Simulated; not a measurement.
Reaction (ligand exchange at the Si–O bond): `[NH2][Zn][O][SiH3]` + `[OH][Sc]([F])[Cl]` → `[F][Sc]([Cl])[O][SiH3]` + `[NH2][Zn][OH]`

Program: an electronic-structure code. Geometries: PBE0-D4/def2-TZVP. ΔE: electronic, gas phase. CCSD(T)/CBS is the MP2 limit (def2-TZVPP, def2-QZVPP) plus CCSD(T) − MP2 in def2-TZVPP, frozen cores. Functionals use def2-TZVPP. HSE06 is defined as in plane-wave codes. For Sc outer-core shells are correlated without core-valence functions, which leaves a few kJ/mol of doubt a bond. Scalar relativity is left out up to krypton. Each species was taken in one conformer, which may not be the lowest.

```tsv
level	ΔE (kJ/mol)	difference from CCSD(T)/CBS
LDA (SPW92)	-0.1	1.5
BLYP-D4	-3.3	-1.7
B97M-V	0.8	2.4
ωB97M-V	3.2	4.8
PBE-QIDH	3.0	4.6
HSE06	1.0	2.6
RPA@PBE/def2-TZVPP	1.3	2.9
HF/def2-SVP	16.6	18.2
HF/CBS(def2)	6.7	8.3
MP2/CBS(def2)	-1.8	-0.2
CCSD(T)/CBS	-1.6	0
```

Largest T1 diagnostic among the species: 0.017.

From r2SCAN to r2SCAN0 (25 % exact exchange), in def2-TZVPP and without D4, ΔE moves by +3.2 kJ/mol. Leaving LDA and LC-ωPBE aside and taking each functional with its dispersion term where it has one, the values, not all of them listed here, spread over 7.5 kJ/mol, from revPBE-D4 to BHLYP-D4. LDA lies +3.0 kJ/mol from PBE without D4.

Wall-clock times of runs on species here: PBE0-D4/def2-TZVP vibrational analysis (4 runs), 45 s to 1.9 min each. They ran on 2 to 4 threads of AMD EPYC 7R13 or Arm Neoverse V1 (where recorded), plus one NVIDIA H100 GPU for one of the runs. Some shared hosts and GPUs; development build.
